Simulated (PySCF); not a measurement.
Isomers of C6H8F2O, mass 134.054 u with the commonest isotopes. Method: PBE0/pcSseg-1 in PySCF (dipole) on a GFN2-xTB geometry, gas phase. One conformer each, none proved a minimum here; rigid rotors.

Problem. Order these by out-of-plane moment Σ m c² = (Ia + Ib − Ic)/2, largest first.
A. `[CH3:1][O:2][CH2:3][C@@H:4]([F:5])[C:6]1=[CH:7][C@H:8]1[F:9]` with C1–O2–C3–C4 -179°, O2–C3–C4–F5 84°, C3–C4–C6–C7 -112°
B. `[F:1][CH2:2][CH2:3][C@@:4]1([F:5])[CH:6]=[CH:7][O:8][CH2:9]1` with F1–C2–C3–C4 76°, C2–C3–C4–F5 59°
C. `[CH3:1][C:2]1([CH3:3])[CH2:4][C@@:5]1([F:6])[C:7](=[O:8])[F:9]` with C4–C5–C7–O8 27°
D. `[O:1]=[C:2]1[CH2:3][CH2:4][CH2:5][CH2:6][C:7]1([F:8])[F:9]` with O1–C2–C3–C4 116°, C2–C3–C4–C5 58°, C3–C4–C5–C6 -58°, C4–C5–C6–C7 57° (2,2-difluorocyclohexanone)
E. `[CH3:1]/[C:2](=[CH:3]\[CH:4]([F:5])[F:6])[CH2:7][CH:8]=[O:9]` with C2–C3–C4–F5 -176°, C1–C2–C7–C8 70°, C2–C7–C8–O9 -4°

Solution. D (63.31 u·Å²), B (56.14 u·Å²), C (53.03 u·Å²), E (51.09 u·Å²), A (19.43 u·Å²).

Problem. Order these by radius of gyration √(Σ m r²/M), largest first.
A. `[CH3:1][O:2][CH2:3][C@@H:4]([F:5])[C:6]1=[CH:7][C@H:8]1[F:9]` with C1–O2–C3–C4 -179°, O2–C3–C4–F5 84°, C3–C4–C6–C7 -112°
B. `[CH3:1][C:2]1([CH3:3])[CH2:4][C@@:5]1([F:6])[C:7](=[O:8])[F:9]` with C4–C5–C7–O8 27°
C. `[CH3:1]/[C:2](=[CH:3]\[CH:4]([F:5])[F:6])[CH2:7][CH:8]=[O:9]` with C2–C3–C4–F5 -176°, C1–C2–C7–C8 70°, C2–C7–C8–O9 -4°
D. `[F:1][CH2:2][CH2:3][C@@:4]1([F:5])[CH:6]=[CH:7][O:8][CH2:9]1` with F1–C2–C3–C4 76°, C2–C3–C4–F5 59°
E. `[O:1]=[C:2]1[CH2:3][CH2:4][CH2:5][CH2:6][C:7]1([F:8])[F:9]` with O1–C2–C3–C4 116°, C2–C3–C4–C5 58°, C3–C4–C5–C6 -58°, C4–C5–C6–C7 57° (2,2-difluorocyclohexanone)

Solution. C (2.371 Å), A (2.340 Å), D (2.030 Å), B (1.956 Å), E (1.858 Å).

Problem. Order these by dipole moment, smallest first.
A. `[CH3:1][C:2]1([CH3:3])[CH2:4][C@@:5]1([F:6])[C:7](=[O:8])[F:9]` with C4–C5–C7–O8 27°
B. `[O:1]=[C:2]1[CH2:3][CH2:4][CH2:5][CH2:6][C:7]1([F:8])[F:9]` with O1–C2–C3–C4 116°, C2–C3–C4–C5 58°, C3–C4–C5–C6 -58°, C4–C5–C6–C7 57° (2,2-difluorocyclohexanone)
C. `[F:1][CH2:2][CH2:3][C@@:4]1([F:5])[CH:6]=[CH:7][O:8][CH2:9]1` with F1–C2–C3–C4 76°, C2–C3–C4–F5 59°
D. `[CH3:1]/[C:2](=[CH:3]\[CH:4]([F:5])[F:6])[CH2:7][CH:8]=[O:9]` with C2–C3–C4–F5 -176°, C1–C2–C7–C8 70°, C2–C7–C8–O9 -4°
E. `[CH3:1][O:2][CH2:3][C@@H:4]([F:5])[C:6]1=[CH:7][C@H:8]1[F:9]` with C1–O2–C3–C4 -179°, O2–C3–C4–F5 84°, C3–C4–C6–C7 -112°

Solution. E (0.55 D), C (1.99 D), D (3.07 D), A (3.40 D), B (4.14 D).

| SMILES | point group | Ia (u·Å²) | Ib (u·Å²) | Ic (u·Å²) | κ | μa (D) | μb (D) | μc (D) |
| --- | --- | --- | --- | --- | --- | --- | --- | --- |
| COC[C@@H](F)C1=C[C@H]1F | C1 | 207.10 | 546.34 | 714.57 | -0.75 | 0.05 | 0.53 | 0.13 |
| FCC[C@@]1(F)C=COC1 | C1 | 175.61 | 433.11 | 496.44 | -0.84 | 0.11 | 1.04 | 1.70 |
| C/C(=C\C(F)F)CC=O | C1 | 152.80 | 652.09 | 702.72 | -0.96 | 2.44 | 0.50 | 1.79 |
| O=C1CCCCC1(F)F | C1 | 228.91 | 297.15 | 399.45 | -0.08 | 3.78 | 1.69 | 0.10 |
| CC1(C)C[C@@]1(F)C(=O)F | C1 | 207.52 | 358.31 | 459.77 | -0.53 | 3.36 | 0.14 | 0.49 |

Cost: 5 timed runs behind this (PBE0/pcSseg-1 NMR shielding; inputs of 17 atoms) took 26 to 51 s of wall time each (median 32 s), on one thread of Arm Neoverse N1 or Arm Neoverse V1 (where recorded). Some hosts were shared with other jobs.
